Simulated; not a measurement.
Task: Predict a relaxed structure of InMe2(PH2) (C₂H₈InP), charge 0, singlet, at PBE0-D4/def2-SVP.

Result: 
```xyz
12

In   -0.008    0.043   -0.163
C     1.000   -1.844    0.194
H     2.029   -1.663    0.539
H     1.059   -2.413   -0.747
H     0.472   -2.453    0.942
C    -1.938    0.543    0.692
H    -2.259    1.554    0.407
H    -1.887    0.480    1.790
H    -2.694   -0.181    0.350
P     1.058    1.662   -1.781
H     0.790    2.801   -0.960
H     2.377    1.469   -1.262
```
 This is one stationary point.

In the def2 sets In takes a core potential; there is no spin–orbit coupling.

The PBE0-D4/def2-SVP relaxation behind this (12 atoms in its input) needed 58 s of wall time on 4 threads of Intel Xeon at 2.5 GHz. The host was shared, and the program was a development build.
